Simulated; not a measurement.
A set of 12 reactions (group exchange), with CCSD(T)/CBS values in kJ/mol:

```
                                                                                       reaction     ΔE
                                                     `FC[BH][AlH2]` + `CF` → `FCBCF` + `[AlH3]`  -10.2
                                                          `C#CNC` + `COC=O` → `CCOC=O` + `C#CN`  -40.8
                                                    `CC(C)CC(C)C` + `CC` → `CCC(C)CC(C)C` + CH₄   -6.6
                                                     `O=CBBr` + `F[SiH3]` → `O=CB[SiH2]F` + HBr  101.4
                                                        `CCO[SiH2]P` + BH₃ → `B[SiH2]OCC` + PH₃   43.1
                                                            `CB(C)O` + CH₃NH₂ → `CB(C)CN` + H₂O  135.3
                                                          `CC/C=C\CC` + CH₄ → `C/C=C\CC` + `CC`    8.5
                                            `C[O][SnH2][Br]` + `OCO` → `C[O][SnH3]` + `OC(O)Br`  166.8
                                                  `CO[Si]Br` + `C1CSC1` → `CC1CCS1` + `O[Si]Br`  -64.8
                  `B[CH2][SnH2][F]` + `FC[SiH2][SiH3]` → `BC(F)[SiH2][SiH3]` + `[CH3][SnH2][F]`   13.4
`C[C]1(C)[O][AlH]1` + `[AlH2][NH][SiH2][SiH3]` → `C[SiH]([SiH3])[NH][AlH2]` + `C[CH]1[O][AlH]1`  -29.5
                                                 `N[BH][SbH2]` + `COCN` → `NC[O][SbH2]` + `CBN`  -81.7
```

Program: an electronic-structure code. Geometries: PBE0-D4/def2-TZVP. ΔE: electronic, gas phase. CBS: MP2 limit from def2 TZ/QZ plus the TZ coupled-cluster correction, frozen cores. This one scheme is used for every species. Double bonds are as drawn, so ΔE can hold a change between cis and trans. Functionals use def2-TZVPP. B3LYP here is the variant with VWN-RPA as its local correlation; programs differ in this. Elements past krypton have def2 core potentials. For Br, Sb, Sn outer-core shells are correlated without core-valence functions, which leaves a few kJ/mol of doubt a bond. Scalar relativity is left out up to krypton. Each species was taken in one conformer, which may not be the lowest. Close contacts that the SMILES don't draw, and that count in the energies: Al···F 2.14 Å in `FC[BH][AlH2]`; B···O 1.95 Å in `O=CB[SiH2]F`.

**Question.** Give the mean, mean absolute and largest difference (level minus CCSD(T)/CBS, kJ/mol) for: PBE-D4, r2SCAN-D4, B2PLYP, PBE, r2SCAN, B3LYP, HF/def2-TZVPP, MP2/def2-TZVPP, SCS-MP2/def2-TZVPP, CCSD/def2-TZVPP, CCSD(T)/def2-TZVPP, SCS-MP2/def2-QZVPP, MP2/CBS(def2), CCSD/CBS(def2). (An estimate is asked.)

**Answer.** The calculation gave: 
```tsv
level	mean	mean absolute	largest
PBE-D4	-4.0	6.2	-23.1
r2SCAN-D4	-2.7	4.3	-14.3
B2PLYP	0.6	3.9	11.6
PBE	-3.1	7.4	-21.4
r2SCAN	-2.3	4.6	-13.7
B3LYP	0.5	6.3	14.5
HF/def2-TZVPP	6.8	11.5	30.2
MP2/def2-TZVPP	0.3	3.4	-7.2
SCS-MP2/def2-TZVPP	1.6	3.8	9.4
CCSD/def2-TZVPP	0.6	3.6	-7.8
CCSD(T)/def2-TZVPP	-0.1	2.7	-11.6
SCS-MP2/def2-QZVPP	1.6	3.0	9.4
MP2/CBS(def2)	0.4	3.4	8.5
CCSD/CBS(def2)	0.7	1.8	5.0
```

The largest T1 diagnostic in the set is 0.019, for `O=CB[SiH2]F` (customary mark 0.02).

CCSD(T)/CBS is a level of theory with its own doubt, and the functionals carry their triple-zeta basis error, so these figures describe this set and don't rank the functionals.

Wall-clock times of runs on species here (2 to 26 atoms): PBE-D4/def2-TZVPP single point (46 runs), 0.25 to 8.5 s each on 2 to 6 threads, plus one NVIDIA H100 GPU for 4 of the runs; PBE0-D4/def2-TZVPP single point (46 runs), 0.2 to 9.6 s each on 2 to 6 threads, plus one NVIDIA H100 GPU for 4 of the runs; CCSD(T)/def2-QZVPP single point (12 runs), 1.4 s to 4.8 min each on 2 threads, plus one NVIDIA H100 GPU for 2 of the runs; MP2/def2-QZVPP single point (34 runs), 3.6 to 52 s each on 2 to 6 threads, plus one NVIDIA H100 GPU for 4 of the runs; CCSD(T)/def2-TZVPP single point (46 runs), 0.3 s to 13 min each on 2 to 6 threads, plus one NVIDIA H100 GPU for 5 of the runs; PBE0-D4/def2-TZVP vibrational analysis (33 runs), 0.8 s to 4.5 min each on 2 to 4 threads. They ran on various AMD EPYC, Arm Neoverse and Intel Xeon processors (where recorded). Some hosts and some GPUs were shared with other jobs. The program was a development build.
